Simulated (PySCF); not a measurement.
A mixed set of molecules. The calculation used PySCF 2.14.0, density-fitted response routines, TDDFT CAM-B3LYP/def2-SVPD, vertical, gas phase, core orbitals frozen in the response. Geometries: GFN2-xTB; one conformer of each isolated species. Triplets are in the Tamm–Dancoff approximation. 'Strongest' means the level of largest summed f among the lowest 8 singlets; it needn't be the same kind of state in each.

**Question.** Rank by computed lowest triplet energy, lowest first.
A. `C[Si@H]([SiH3])/C(C#N)=C\F` (C4H8FNSi2)
B. `C#C[Si@@H](Cl)[C@@H](C)OC` (C5H9ClOSi)
C. `F/C=C/C(C)=C/CCl` (C6H8ClF)
D. `N#C/C([SiH3])=C(\[SiH3])CF` (C4H8FNSi2)
E. `C#C[C@@H]1[SiH2]N[SiH2][C@H]1F` (C4H8FNSi2)
F. `NS` (H3NS)
G. `[SiH3]/C([C@@H](F)C#N)=C/[SiH3]` (C4H8FNSi2)

**Answer.** C (3.06 eV), D (3.42 eV), A (3.63 eV), G (3.96 eV), F (4.62 eV), B (5.01 eV), E (5.45 eV).

| SMILES | T1 (eV) | first f ≥ 0.01 (nm) | strongest (eV) | gap (eV) | f (S1) | f (strongest) | S1 mainly |
| --- | --- | --- | --- | --- | --- | --- | --- |
| CC(/C=C/F)=C\CCl | 3.06 | 232 | 5.35 | 7.75 | 0.677 | 0.68 | H→L (97%) |
| N#C/C([SiH3])=C(\[SiH3])CF | 3.42 | 219 | 5.66 | 8.37 | 0.000 | 0.32 | H-1→L (95%) |
| C[Si@H]([SiH3])/C(C#N)=C\F | 3.63 | 207 | 5.98 | 8.68 | 0.120 | 0.12 | H→L (64%) |
| N#C[C@H](F)/C([SiH3])=C\[SiH3] | 3.96 | 194 | 6.38 | 9.22 | 0.002 | 0.36 | H-1→L (94%) |
| NS | 4.62 | 207 | 7.83 | 9.06 | 0.002 | 0.06 | H→L (86%) |
| C#C[Si@@H](Cl)[C@@H](C)OC | 5.01 | 162 | 7.65 | 9.63 | 0.000 | 0.05 | H-1→L (42%) |
| C#C[C@@H]1[SiH2]N[SiH2][C@H]1F | 5.45 | 184 | 7.35 | 9.59 | 0.005 | 0.03 | H→L (69%) |

H and L stand for HOMO and LUMO.

Time and hardware: 7 timed runs behind this (TDDFT CAM-B3LYP/def2-SVPD; inputs of 5 to 17 atoms) took 2.2 s to 2.8 min of wall time each (median 2 min), on one thread of various Arm Neoverse and Intel Xeon processors (where recorded). Some hosts were shared, so the times are rough.
